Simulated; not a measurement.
Reactions of `[F][AlH][SeH]`.

Program: an electronic-structure code. Geometries: PBE0-D4/def2-TZVP. ΔE: electronic, gas phase. CCSD(T)/CBS adds triple-zeta CCSD(T) − MP2 to the extrapolated MP2 energy (def2 sets, frozen cores). This one scheme is used for every species. For Se outer-core shells are correlated without core-valence functions, which leaves a few kJ/mol of doubt a bond. Scalar relativity is left out up to krypton. One conformer a species, not always the lowest. Close contacts that the SMILES don't draw, and that count in the energies: Cl···B 2.14 Å in `S[SiH2]BCCl`.

```tsv
reaction	CCSD/CBS(def2) (eV)	CCSD(T)/CBS(def2) (eV)
`[F][AlH][SeH]` + `CO[SiH](O)F` → `C[O][AlH][SeH]` + `O[SiH](F)F`	0.10	0.10
`[F][AlH][SeH]` + `CNC` → `C[N](C)[AlH][F]` + H₂Se	0.31	0.30
`[F][AlH][SeH]` + `S[SiH2]BCCl` → `Cl[CH2][AlH][SeH]` + `FB[SiH2]S`	0.79	0.82
`[F][AlH][SeH]` + `C[SiH](F)F` → `[F][AlH][F]` + `C[SiH](F)[SeH]`	0.26	0.24
`[F][AlH][SeH]` + `CC(C)[NH][AlH][Cl]` → `[F][Al]([Cl])[SeH]` + `CC(C)[NH][AlH2]`	0.13	0.12
`[F][AlH][SeH]` + CH₃OH → `OC[SeH]` + `[F][AlH2]`	1.71	1.69
`[F][AlH][SeH]` + `CN[BH][AlH2]` → `[AlH2][AlH][SeH]` + `CNBF`	0.16	0.18
`[F][AlH][SeH]` + `OBC(F)S` → `O[BH][AlH][F]` + `FC(S)[SeH]`	2.37	2.35
`[F][AlH][SeH]` + `N[SiH2][SiH2]F` → `N[SiH2][AlH][SeH]` + `F[SiH2]F`	0.27	0.26
`[F][AlH][SeH]` + `C=C(F)N[SiH3]` → `[SiH3][NH][AlH][SeH]` + `C=C(F)F`	1.23	1.21
```

Largest T1 diagnostic: 0.014, for `O[BH][AlH][F]`.

Wall-clock times of runs on species here (3 to 15 atoms): PBE0-D4/def2-TZVP relaxation (31 runs), 1.4 s to 2 min each on 2 to 4 threads, plus one NVIDIA H100 GPU for one of the runs; PBE0-D4/def2-TZVP vibrational analysis (25 runs), 3 s to 4.3 min each on 2 to 4 threads. They ran on various AMD EPYC, Arm Neoverse and Intel Xeon processors (where recorded). Some hosts and some GPUs were shared, and the program was a development build.
